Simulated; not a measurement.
Reactions of C₅H₁₁NO, SMILES `CC(C)(C)C(N)=O`.

Calculated with an electronic-structure code (gas phase, PBE0-D4/def2-TZVP geometries, no zero-point term in ΔE). CCSD(T)/CBS adds triple-zeta CCSD(T) − MP2 to the extrapolated MP2 energy (def2 sets, frozen cores). This one scheme is used for every species. Functionals use def2-TZVPP. Triplets are unrestricted, without spin–orbit coupling. One conformer a species, not always the lowest.

| reaction | ωB97X-V (eV) | r2SCAN-D4 (eV) | B2PLYP (eV) | CCSD(T)/CBS(def2) (eV) |
| --- | --- | --- | --- | --- |
| `CC(C)(C)C(N)=O` → `[CH2]` (triplet) + `CC(C)C(N)=O` | 4.63 | 4.28 | 4.37 | 4.55 |
| `CC(C)(C)C(N)=O` + `C=CC` → `C=C(C)C(N)=O` + `CC(C)C` | -0.10 | -0.15 | -0.16 | -0.09 |
| `CC(C)(C)C(N)=O` → `CCCCC(N)=O` | 0.05 | 0.06 | 0.00 | 0.08 |
| `CC(C)(C)C(N)=O` + H₂ → `CC(C)C(N)=O` + CH₄ | -0.70 | -0.71 | -0.81 | -0.67 |
| `CC(C)(C)C(N)=O` + H₂O → `CC(C)(C)C(=O)O` + NH₃ | -0.08 | -0.06 | -0.07 | -0.04 |

Largest T1 diagnostic: 0.014, for `C=C(C)C(N)=O`.

Wall times of runs on species here: PBE0-D4/def2-TZVP relaxation (12 runs), 0.15 to 48 s each. They ran on 2 to 4 threads of various AMD EPYC, Arm Neoverse and Intel Xeon processors (where recorded), plus one NVIDIA H100 GPU for 4 of the runs. Some shared hosts and GPUs; development build.
